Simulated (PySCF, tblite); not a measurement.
Isomers of C6H13NOSi. All values are computed: GFN2-xTB (tblite) harmonic vibrations without scaling, gas phase. The method is semi-empirical: single wavenumbers can be off by several per cent or more. Modes of hydrogen on silicon can be 10 to 20 % off. One conformer each.

Electronic energies: PBE0/pcSseg-1 single points on the GFN2-xTB geometries (PySCF, gas phase).

```
                        SMILES  electronic energy, lowest = 0 (kcal/mol)
          C=CC[SiH2]N(C)C(C)=O                                       4.4
    C=C/C(C)=N\[C@H]([SiH3])CO                                      50.2
         CNC(=O)/C=C/[SiH](C)C                                       0.0
      CCNC(=O)[C@@H]1CC[SiH2]1                                      10.8
             CC#CC[Si@H](N)OCC                                       9.5
         CC(=O)N(C)[SiH2]C1CC1                                       7.0
CC(=O)[C@@H]1C[C@@]1([SiH3])CN                                      36.1
```

Q: How do GFN2-xTB zero-point energies change the relative energies?

A: 
```tsv
SMILES	ZPE (kcal/mol)	of it from modes above 1550 cm⁻¹	electronic (kcal/mol)	with ZPE, lowest = 0 (kcal/mol)	lowest mode (cm⁻¹)	rings
CNC(=O)/C=C/[SiH](C)C	110.6	60.4	0.0	0.0	19	0
C=CC[SiH2]N(C)C(C)=O	110.5	58.9	4.4	4.3	22	0
CC(=O)N(C)[SiH2]C1CC1	111.7	56.6	7.0	8.1	29	1
CC#CC[Si@H](N)OCC	111.3	59.3	9.5	10.2	8i	0
CCNC(=O)[C@@H]1CC[SiH2]1	112.2	56.8	10.8	12.4	28	1
CC(=O)[C@@H]1C[C@@]1([SiH3])CN	110.4	58.5	36.1	35.9	63	1
C=C/C(C)=N\[C@H]([SiH3])CO	108.2	58.3	50.2	47.9	34	0
```

The zero-point energies span 4.0 kcal/mol, from `C=C/C(C)=N\[C@H]([SiH3])CO` to `CCNC(=O)[C@@H]1CC[SiH2]1`. Slightly imaginary modes are left out of the zero-point energy: `CC#CC[Si@H](N)OCC` 8.1i cm⁻¹. The order is unchanged.

Q: And how do the electronic energies of GFN2-xTB itself compare?

A: `CNC(=O)/C=C/[SiH](C)C` 35.7; `C=CC[SiH2]N(C)C(C)=O` 5.5; `CC(=O)N(C)[SiH2]C1CC1` 0.0; `CC#CC[Si@H](N)OCC` 10.9; `CCNC(=O)[C@@H]1CC[SiH2]1` 15.8; `CC(=O)[C@@H]1C[C@@]1([SiH3])CN` 33.8; `C=C/C(C)=N\[C@H]([SiH3])CO` 46.2 kcal/mol, lowest = 0. Against the energies above, taken from the same isomer `CNC(=O)/C=C/[SiH](C)C`, the largest difference is 42.7 kcal/mol.

Q: What do entropy and thermal enthalpy add at 298.15 K and 1 bar (rigid rotor, harmonic oscillator, one conformer each)?

A: 
| SMILES | point group | symmetry number | S (cal/(mol K)) | H − H(0) (kcal/mol) | ZPE + H − H(0) − TS (kcal/mol) |
| --- | --- | --- | --- | --- | --- |
| CC(=O)N(C)[SiH2]C1CC1 | C1 | 1 | 107.5 | 7.97 | 87.6 |
| CCNC(=O)[C@@H]1CC[SiH2]1 | C1 | 1 | 106.6 | 7.69 | 88.1 |
| CC(=O)[C@@H]1C[C@@]1([SiH3])CN | C1 | 1 | 103.4 | 7.76 | 87.3 |
| C=C/C(C)=N\[C@H]([SiH3])CO | C1 | 1 | 110.3 | 8.41 | 83.7 |

Not tabulated: `CNC(=O)/C=C/[SiH](C)C` (lowest mode only 19 cm⁻¹); `C=CC[SiH2]N(C)C(C)=O` (lowest mode only 22 cm⁻¹); `CC#CC[Si@H](N)OCC` (lowest mode only 8i cm⁻¹).

Wall times with 22 atoms in the input: PBE0/pcSseg-1 NMR shielding in PySCF (7 runs), 50 s to 2.3 min each. They ran on one thread of various AMD EPYC, Arm Neoverse and Intel Xeon processors. The hosts were shared with other jobs, which can slow a run.
